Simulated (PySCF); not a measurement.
Order these species by their calculated properties.

Each SMILES stands for a single optimised conformer of the isolated species, non-relativistic unless stated. Electronic properties by PySCF.

The conformers computed, where there is a choice (atom-mapped SMILES and torsion angles):
- `[CH3:1][CH:2]([CH3:3])[O:4][SiH2:5][NH2:6]`: C1–C2–O4–Si5 -97°, C2–O4–Si5–N6 -138°, H–N6–Si5–O4 -84°, H–N6–Si5–O4 60°
- `[NH2:1][c:2]1[cH:3][n:4][nH:5][cH:6]1`: H–N1–C2–C3 156°, H–N1–C2–C3 29°
- `[CH3:1][N:2]([CH3:3])[Si@H:4]([CH3:5])[OH:6]`: C1–N2–Si4–C5 -20°, H–O6–Si4–N2 51°
- `[H]/[P:5]=[P:4]\[CH2:3][O:2][CH3:1]`: C1–O2–C3–P4 -81°, O2–C3–P4–P5 -17°
- `[F:1]/[CH:2]=[C:3]1/[CH2:4][C@@H:5]1[B:6]([F:7])[F:8]`: C4–C5–B6–F7 -27°
- `[CH2:1]=[CH:2][CH2:3][As@H+:4]([AlH3-:5])[CH2:6][CH3:7]`: C1–C2–C3–As4 -113°, C2–C3–As4–Al5 -64°, C3–As4–C6–C7 -174°

The conformers of `C[C@@H]1CC[NH2+]C1` aren't listed.

Task: Rank by smallest rotational constant, lowest first (PBE0-D3(BJ)/def2-SVP).
A. `CN(C)[Si@H](C)O`
B. `F/C=C1/C[C@@H]1B(F)F`
C. `[H]/P=P\COC`
D. `NC1=CNN=C1`
E. `CC(C)O[SiH2]N`
F. `CC1=C(C)C(C)=C(C)C1`
G. `CN1C=NN=C1`

Result: F (0.902 GHz), B (1.124 GHz), E (1.234 GHz), A (1.573 GHz), C (1.649 GHz), D (2.569 GHz), G (2.709 GHz).

Task: Rank by HOMO–LUMO gap, highest first (PBE0/def2-SVPD at PBE0-D3(BJ)/def2-SVP geometries).
A. `CC1=C(C)C(C)=C(C)C1`
B. `[H]/P=P\COC`
C. `CN1C=NN=C1`
D. `Nc1cn[nH]c1`
E. `c1ncnn1C`
F. `C=CC[As@H+]([AlH3-])CC`
G. `C[C@@H]1CC[NH2+]C1`

Result: G (9.26 eV), E (7.75 eV), C (7.37 eV), F (7.08 eV), D (6.43 eV), A (5.41 eV), B (4.66 eV).

Task: Give the two extremes of that set in kcal/mol.

Result: `[H]/P=P\COC`: 107 kcal/mol; `C[C@@H]1CC[NH2+]C1`: 214 kcal/mol.

Task: Rank by static isotropic polarisability, highest first (PBE0/def2-SVPD at PBE0-D3(BJ)/def2-SVP geometries).
A. `[H]/P=P\COC`
B. `CC1=C(C)C(C)=C(C)C1`
C. `Cn1ncnc1`
D. `C[C@@H]1CC[NH2+]C1`
E. `Nc1cn[nH]c1`

Result: B (108.6 au), A (82.9 au), D (60.7 au), E (56.3 au), C (53.9 au).

Task: Rank by electronic spatial extent ⟨r²⟩ about the centre of nuclear charge, highest first (PBE0/def2-SVPD at PBE0-D3(BJ)/def2-SVP geometries).
A. `Nc1cn[nH]c1`
B. `C=CC[As@H+]([AlH3-])CC`
C. `[H]/P=P\COC`
D. `CC1=C(C)C(C)=C(C)C1`

Result: B (1770 bohr²), D (1379 bohr²), C (739 bohr²), A (480 bohr²).

Task: By how much do the two ends of that ranking differ?

Result: By 1290 bohr², between `C=CC[As@H+]([AlH3-])CC` and `Nc1cn[nH]c1`.

Task: Rank by dipole moment, highest first (PBE0/def2-SVPD at PBE0-D3(BJ)/def2-SVP geometries).
A. `C([As@H+]([AlH3-])CC)C=C`
B. `n1n(C)cnc1`
C. `Nc1cn[nH]c1`
D. `O(C)C/P=P\[H]`
E. `Cn1cnnc1`
F. `CC1=C(C)C(C)=C(C)C1`

Result: E (6.23 D), A (5.05 D), B (3.33 D), C (2.72 D), D (2.15 D), F (0.15 D).

Task: Rank by lowest triplet excitation (Tamm–Dancoff), lowest first (TDA PBE0/def2-SVPD at PBE0-D3(BJ)/def2-SVP geometries).
A. `C[C@@H]1CC[NH2+]C1`
B. `[H]/P=P\COC`
C. `CN1C=NN=C1`
D. `C=CC[As@H+]([AlH3-])CC`

Result: B (2.16 eV), D (4.18 eV), C (5.00 eV), A (8.05 eV).

Wall times with 11 to 23 atoms in the input: TDDFT PBE0/def2-SVPD (7 runs), 16 s to 8.9 min each; PBE0-D3(BJ)/def2-SVP geometry optimisation (7 runs), 21 s to 5.9 min each. They ran on one thread of Arm Neoverse N1 or Intel Xeon 6975P-C (where recorded). The times give a sense of scale, and aren't a controlled comparison. Some hosts were shared with other jobs.
